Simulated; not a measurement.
Results of a calculation; reference values are marked as such.
Cf6+, 92 electrons, occupied as [Rn] 5f3 6d1 7s2 (not the ground configuration). Level of theory: Dirac Kohn-Sham, BLYP, spin-unpolarised, spherical densities, finite nucleus; open shells are shared between the two j in proportion to 2j + 1; Fermi nuclear charge, rms radius 5.84 fm (estimated from 0.836 A^(1/3) + 0.57 fm) (a radial shooting solver on a logarithmic mesh with Libxc functionals).

Normalised radial functions P(r) = r R(r) (large component), r in bohr:

| r | 5f5/2 | 6p3/2 | 5f7/2 |
|---|---|---|---|
| 0.002341 | 0.0000 | 0.0087 | 0.0000 |
| 0.003147 | 0.0000 | 0.0145 | 0.0000 |
| 0.004265 | 0.0000 | 0.0242 | 0.0000 |
| 0.00578 | 0.0000 | 0.0395 | 0.0000 |
| 0.007834 | 0.0001 | 0.0627 | 0.0001 |
| 0.01062 | 0.0003 | 0.0954 | 0.0003 |
| 0.01439 | 0.0010 | 0.1371 | 0.0008 |
| 0.0195 | 0.0028 | 0.1810 | 0.0023 |
| 0.02643 | 0.0075 | 0.2093 | 0.0064 |
| 0.03582 | 0.0196 | 0.1910 | 0.0172 |
| 0.04854 | 0.0480 | 0.0926 | 0.0434 |
| 0.06526 | 0.1064 | -0.0800 | 0.0984 |
| 0.08845 | 0.2166 | -0.2535 | 0.2042 |
| 0.1199 | 0.3824 | -0.2561 | 0.3667 |
| 0.1625 | 0.5570 | 0.0134 | 0.5432 |
| 0.2202 | 0.6138 | 0.3496 | 0.6111 |
| 0.2984 | 0.3957 | 0.3074 | 0.4117 |
| 0.4044 | -0.1313 | -0.2091 | -0.0989 |
| 0.5481 | -0.7559 | -0.5798 | -0.7222 |
| 0.7428 | -1.1198 | -0.1824 | -1.1031 |
| 1.007 | -1.0359 | 0.6438 | -1.0414 |
| 1.364 | -0.6585 | 1.0202 | -0.6753 |
| 1.834 | -0.2900 | 0.7339 | -0.3040 |
| 2.486 | -0.0781 | 0.2784 | -0.0842 |
| 3.369 | -0.0113 | 0.0515 | -0.0126 |
| 4.566 | -0.0007 | 0.0039 | -0.0008 |
| 6.188 | 0.0000 | 0.0001 | 0.0000 |

5f5/2: eigenvalue -106.82 eV, 1 radial node at r = 0.379 bohr, <r> = 0.946 bohr, 90 % of the charge inside 1.43 bohr. 6p3/2: eigenvalue -104.71 eV, 4 radial nodes at r = 0.0575, 0.161, 0.363, 0.796 bohr, <r> = 1.45 bohr, 90 % of the charge inside 2.04 bohr. 5f7/2: eigenvalue -104.45 eV, 1 radial node at r = 0.385 bohr, <r> = 0.962 bohr, 90 % of the charge inside 1.45 bohr.

Time and hardware: the calculation behind this took 0.19 s (wall time) on one thread (processor not recorded).
